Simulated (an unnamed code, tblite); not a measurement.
Cost and result up the ladder for Cu(tn)(CN)2 (C5H10CuN4) (20 atoms). The state is a doublet with charge 0. Geometry: PBE-D4/def2-SVP.

```xyz
20

Cu    0.752   -0.786   -1.163
N     0.533   -1.102    0.918
C    -0.643   -0.522    1.592
C    -0.720    0.997    1.431
C    -0.928    1.501    0.001
N     0.243    1.259   -0.861
H     0.554   -2.130    0.983
H     1.411   -0.789    1.358
H    -1.547   -0.990    1.147
H    -0.654   -0.776    2.676
H    -1.563    1.363    2.052
H     0.192    1.468    1.866
H    -1.188    2.583    0.031
H    -1.791    0.980   -0.464
H     1.054    1.813   -0.547
H     0.046    1.534   -1.836
C     0.113   -0.567   -2.980
N    -0.315   -0.179   -4.009
C     1.907   -2.340   -1.196
N     2.543   -3.315   -1.002
```

The unnamed code on 2 threads of AMD EPYC 7R13 on a shared host and a share (18 GiB) of an NVIDIA H100 80GB HBM3; xTB runs through tblite. Times are rough, summed over both states, and most runs start from the orbitals of an earlier one. PBE0-D4/def2-TZVP serves as the yardstick here, not as an exact answer. The other state is a singlet.

The xTB rows come from tblite. No other spin state of charge 0 was run.

Raw xTB energies of ions are shifted by several eV, and xTB has no spin-polarisation term.

| level | functions | wall time | vertical IE (eV) | difference from PBE0-D4/def2-TZVP (eV) |
| --- | --- | --- | --- | --- |
| GFN2-xTB | 55 | – | 11.37 | 2.71 |
| GFN1-xTB | 65 | – | 12.16 | 3.50 |
| PBE-D4/def2-TZVP (with forces) | 384 | 11 s | 7.80 | -0.86 |
| BHLYP-D4/def2-TZVP | 384 | 13 s | 9.64 | 0.98 |
| PBE0-D4/def2-TZVP | 384 | 13 s | 8.66 | 0.00 |
